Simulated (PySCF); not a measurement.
These 2 structures share the formula C3H9BO. Computed with PBE0-D3(BJ)/def2-SVP geometry optimisation, gas phase (PySCF 2.14.0). Energies are electronic, without zero-point or thermal terms, for one conformer each. No frequencies were run at this level. Point groups hold within 0.08 Å.

Problem. Rank from lowest to highest electronic energy at this level (kJ/mol).
A. `[BH2:1][CH2:2][CH2:3][O:4][CH3:5]` with H–B1–C2–C3 0° and 180°, B1–C2–C3–O4 179°, C2–C3–O4–C5 180°
B. BMe2(OMe), `O(B(C)C)C`

Solution. B (0.0), A (272.6).

```json
{"SMILES": "COB(C)C", "E (Eh)": "-219.44692", "E rel (kJ/mol)": "0.0", "dipole (D)": "1.45", "point group": "–", "A, B, C (MHz)": "7282, 3703, 2573"}
{"SMILES": "BCCOC", "E (Eh)": "-219.34310", "E rel (kJ/mol)": "272.6", "dipole (D)": "0.91", "point group": "Cs", "A, B, C (MHz)": "22085, 2192, 2071"}
```

Timing: of two timed runs behind this (PBE0-D3(BJ)/def2-SVP geometry optimisation; inputs of 14 atoms), the shorter took 20 s of wall time and the longer 23 s, on one thread of Arm Neoverse V2. The hosts were shared with other jobs.
